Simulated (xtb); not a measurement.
xtb input (GFN1-xTB):

```bash
xtb mol.xyz --gfn 1 --sp --chrg 1 --uhf 0
```
mol.xyz:
```
3

Au    -0.00000000    -0.00000000    -0.38970921
C      0.00000000     0.00000000     1.56191217
O      0.00000000     0.00000000     2.67694432
```

Output:

```
           -------------------------------------------------
          |                Calculation Setup                |
           -------------------------------------------------

           -------------------------------------------------
          |                 G F N 1 - x T B                 |
           -------------------------------------------------

        Reference                      10.1021/acs.jctc.7b00118
      * Hamiltonian:
        H0-scaling (s, p, d)           1.850000    2.250000    2.000000
        zeta-weighting                 0.000000
      * Dispersion:
        s8                             2.400000
        a1                             0.630000
        a2                             5.000000
        s9                             0.000000
      * Repulsion:
        kExp                           1.500000
        rExp                           1.000000
      * Coulomb:
        alpha                          2.000000
        third order                    atomic
        anisotropic                    false
      * Halogen bond correction:
        rad-scale                      1.300000
        damping                        0.440000

          ...................................................
          :                      SETUP                      :
          :.................................................:
          :  # basis functions                  18          :
          :  # atomic orbitals                  17          :
          :  # shells                            7          :
          :  # electrons                        20          :
          :  # halogen bonds                     0          :
          :  max. iterations                   250          :
          :  Hamiltonian                  GFN1-xTB          :
          :  restarted?                      false          :
          :  GBSA solvation                  false          :
          :  PC potential                    false          :
          :  electronic temp.          300.0000000     K    :
          :  accuracy                    1.0000000          :
          :  -> integral cutoff          0.2500000E+02      :
          :  -> integral neglect         0.1000000E-07      :
          :  -> SCF convergence          0.1000000E-05 Eh   :
          :  -> wf. convergence          0.2000000E-04 e    :
          :  Broyden damping             0.4000000          :
          :  net charge                          1          :
          :  unpaired electrons                  0          :
          ...................................................

 iter      E             dE          RMSdq      gap      omega  full diag
   1    -10.2005651 -0.102006E+02  0.108E+01    2.27       0.0  T
   2    -10.2424218 -0.418566E-01  0.575E+00    2.01       1.0  T
   3    -10.2425771 -0.155361E-03  0.243E+00    1.95       1.0  T
   4    -10.2509917 -0.841453E-02  0.725E-01    1.88       1.0  T
   5    -10.2514626 -0.470918E-03  0.330E-01    1.89       1.0  T
   6    -10.2516171 -0.154529E-03  0.922E-02    1.90       1.0  T
   7    -10.2516268 -0.967591E-05  0.995E-04    1.89      58.1  T
   8    -10.2516268 -0.624480E-09  0.140E-03    1.89      41.3  T
   9    -10.2516268 -0.365092E-08  0.440E-05    1.89    1310.8  T
  10    -10.2516268 -0.633094E-11  0.121E-06    1.89   47809.6  T

   *** convergence criteria satisfied after 10 iterations ***

         #    Occupation            Energy/Eh            Energy/eV
      -------------------------------------------------------------
         1        2.0000           -1.1333385             -30.8397
       ...           ...                  ...                  ...
         4        2.0000           -0.9267591             -25.2184
         5        2.0000           -0.8254928             -22.4628
         6        2.0000           -0.7142359             -19.4353
         7        2.0000           -0.7142359             -19.4353
         8        2.0000           -0.7087914             -19.2872
         9        2.0000           -0.7087914             -19.2872
        10        2.0000           -0.7027621             -19.1231 (HOMO)
        11                         -0.6331658             -17.2293 (LUMO)
        12                         -0.5942147             -16.1694
        13                         -0.5942147             -16.1694
        14                         -0.4867030             -13.2439
        15                         -0.4867030             -13.2439
       ...                                ...                  ...
        17                          0.7894275              21.4814
      -------------------------------------------------------------
                  HL-Gap            0.0695962 Eh            1.8938 eV
             Fermi-level           -0.6679639 Eh          -18.1762 eV

 SCC (total)                   0 d,  0 h,  0 min,  0.004 sec
 SCC setup                      ...        0 min,  0.000 sec (  3.129%)
 Dispersion                     ...        0 min,  0.000 sec (  1.437%)
 classical contributions        ...        0 min,  0.000 sec (  0.864%)
 integral evaluation            ...        0 min,  0.001 sec ( 25.347%)
 iterations                     ...        0 min,  0.001 sec ( 36.458%)
 molecular gradient             ...        0 min,  0.001 sec ( 26.537%)
 printout                       ...        0 min,  0.000 sec (  5.776%)

         :::::::::::::::::::::::::::::::::::::::::::::::::::::
         ::                     SUMMARY                     ::
         :::::::::::::::::::::::::::::::::::::::::::::::::::::
         :: total energy             -10.161147720832 Eh    ::
         :: gradient norm              0.049863884415 Eh/a0 ::
         :: HOMO-LUMO gap              1.893810156631 eV    ::
         ::.................................................::
         :: SCC energy               -10.251626783487 Eh    ::
         :: -> electrostatic           0.233771345603 Eh    ::
         :: repulsion energy           0.091118635795 Eh    ::
         :: dispersion energy         -0.000639573140 Eh    ::
         :: halogen bond corr.         0.000000000000 Eh    ::
         :: add. restraining           0.000000000000 Eh    ::
         :: total charge               1.000000000000 e     ::
         :::::::::::::::::::::::::::::::::::::::::::::::::::::

           -------------------------------------------------
          |                Property Printout                |
           -------------------------------------------------

    * Orbital Energies and Occupations

         #    Occupation            Energy/Eh            Energy/eV
      -------------------------------------------------------------
         1        2.0000           -1.1333385             -30.8397
         2        2.0000           -0.9571623             -26.0457
         3        2.0000           -0.9267591             -25.2184
         4        2.0000           -0.9267591             -25.2184
         5        2.0000           -0.8254928             -22.4628
         6        2.0000           -0.7142359             -19.4353
         7        2.0000           -0.7142359             -19.4353
         8        2.0000           -0.7087914             -19.2872
         9        2.0000           -0.7087914             -19.2872
        10        2.0000           -0.7027621             -19.1231 (HOMO)
        11                         -0.6331658             -17.2293 (LUMO)
        12                         -0.5942147             -16.1694
        13                         -0.5942147             -16.1694
        14                         -0.4867030             -13.2439
        15                         -0.4867030             -13.2439
        16                         -0.1800489              -4.8994
Note: The following floating-point exceptions are signalling: IEEE_DENORMAL
normal termination of xtb
        17                          0.7894275              21.4814
      -------------------------------------------------------------
                  HL-Gap            0.0695962 Eh            1.8938 eV
             Fermi-level           -0.6679639 Eh          -18.1762 eV

  Mulliken/CM5 charges         n(s)   n(p)   n(d)
     1Au    0.65662  0.71844   1.035  0.087  9.222
     2C     0.45342  0.44273   1.252  2.295  0.000
     3O    -0.11003 -0.16117   1.704  4.406  0.000

Wiberg/Mayer (AO) data.
largest (>0.10) Wiberg bond orders for each atom

 ---------------------------------------------------------------------------
     #   Z sym  total        # sym  WBO       # sym  WBO       # sym  WBO
 ---------------------------------------------------------------------------
     1  79 Au   1.310 --     2 C    1.133     3 O    0.177
     2   6 C    3.535 --     3 O    2.402     1 Au   1.133
     3   8 O    2.579 --     2 C    2.402     1 Au   0.177
 ---------------------------------------------------------------------------

Topologies differ in total number of bonds
Writing topology from bond orders to xtbtopo.mol

 dipole moment from electron density (au)
     X       Y       Z
  -0.0000  -0.0000  -0.6931  total (Debye):    1.762

           -------------------------------------------------
          | TOTAL ENERGY              -10.161147720832 Eh   |
          | GRADIENT NORM               0.049863884415 Eh/α |
          | HOMO-LUMO GAP               1.893810156631 eV   |
           -------------------------------------------------

------------------------------------------------------------------------
------------------------------------------------------------------------
 total:
 SCF:
```
